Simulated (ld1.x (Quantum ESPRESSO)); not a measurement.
**Plane-wave convergence, TM potential for Ra**

ld1.x (Quantum ESPRESSO) 7.5 input, shortened:

```
&input
   title='Ra', zed=88., rel=1, dft='PBESOL', iswitch=3,
   config='[Rn] 6d0.5 7s1.5 7p0'
 /
 &inputp
   pseudotype=2, tm=.true., lloc=0,
   nlcc=.true., new_core_ps=.true.
 /
3
6P  2  1   6.00   0.00  2.14  2.14  0.0
6D  3  2   0.50   0.00  4.20  4.20  0.0
7S  1  0   1.50   0.00  3.85  3.85  0.0
 &test
   configts(1)='6p6 6d0.5 7s1.5 7p0'
 /
```

The pseudo-atom Hamiltonian at the reference potential is diagonalised in spherical Bessel functions j_l(qr) that vanish at 20 bohr, with q² up to the cutoff. All-electron valence levels (Ry): 6p -1.2032, 7p -0.0708, 6d -0.0892, 7s -0.2360.

How do the lowest levels (Ry) of each channel move with the cutoff, and are there ghosts?

| cutoff (Ry) | p #1 | p #2 | p #3 | d #1 | d #2 | s #1 | f #1 | Σ f·Δε (mRy) |
| --- | --- | --- | --- | --- | --- | --- | --- | --- |
| 8 | -1.1349 | -0.0571 | 0.0583 | -0.0891 | 0.0478 | -0.2359 | 0.0823 | 410.3 |
| 10 | -1.1488 | -0.0576 | 0.0581 | -0.0892 | 0.0478 | -0.2359 | 0.0823 | 326.8 |
| 12 | -1.1692 | -0.0581 | 0.0578 | -0.0892 | 0.0478 | -0.2360 | 0.0823 | 204.5 |
| 18 | -1.1990 | -0.0587 | 0.0575 | -0.0892 | 0.0478 | -0.2360 | 0.0823 | 25.3 |
| 21 | -1.2009 | -0.0587 | 0.0575 | -0.0892 | 0.0478 | -0.2360 | 0.0823 | 14.3 |
| 25 | -1.2010 | -0.0587 | 0.0575 | -0.0892 | 0.0478 | -0.2360 | 0.0823 | 13.3 |
| 30 | -1.2017 | -0.0588 | 0.0575 | -0.0892 | 0.0478 | -0.2360 | 0.0823 | 9.1 |
| 35 | -1.2027 | -0.0588 | 0.0575 | -0.0892 | 0.0478 | -0.2360 | 0.0823 | 3.4 |
| 45 | -1.2032 | -0.0588 | 0.0575 | -0.0892 | 0.0478 | -0.2360 | 0.0823 | 0.5 |
| 50 | -1.2032 | -0.0588 | 0.0575 | -0.0892 | 0.0478 | -0.2360 | 0.0823 | 0.4 |
| 55 | -1.2032 | -0.0588 | 0.0575 | -0.0892 | 0.0478 | -0.2360 | 0.0823 | 0.4 |
| 400 | -1.2032 | -0.0588 | 0.0575 | -0.0892 | 0.0478 | -0.2360 | 0.0823 | 0.0 |

Result: no extra level below or beside the all-electron valence levels (p, d, s, f tested); 10 mRy is reached at 30 Ry and 1 mRy at 45 Ry.

Its largest configuration-test error is -365 meV.

The calculation behind this needed 1.7 s (wall time) on one thread (processor not recorded).
